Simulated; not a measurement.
Several starts with the same atoms were relaxed. [GeF4]+. Multiplicity 2 throughout.

Method: PBE-D3(BJ)/def2-TZVP, unrestricted.

|  | start | first stationary point | final structure | point group | ΔE (kcal/mol) |
|---|---|---|---|---|---|
| A | square planar | first-order saddle (D4h; square planar; against the end: sorted bond angles differing by up to 65°) | same bonds, tetrahedral | D2d | 0.0 |
| B | square pyramidal with the centre at the apex | first-order saddle (D4h; square planar; against the end: sorted bond angles differing by up to 65°) | same bonds, tetrahedral | D2d | 0.0 |
| C | seesaw | minimum | same bonds, tetrahedral | D2d | 0.0 |
| D | trigonal monopyramidal | minimum | same bonds, tetrahedral | D2d | 0.0 |
| E | tetrahedral | minimum | same bonds, tetrahedral | D2d | 0.0 |

A symmetric start tends to keep its symmetry and may stop on a saddle point; such points were followed down their imaginary modes. ΔE is the electronic energy of the final structure above the lowest one found. Bonds are judged by distance (1.2 times the sum of covalent radii, 1.32 for bridging hydrogen, 1.5 where pieces are held stiffly; atoms across a flat four-ring of two O, N, S or halogen bridges, and doubly bridged s-block atoms, are not joined). An optimiser finds the nearest stationary point, so a lower structure may exist.
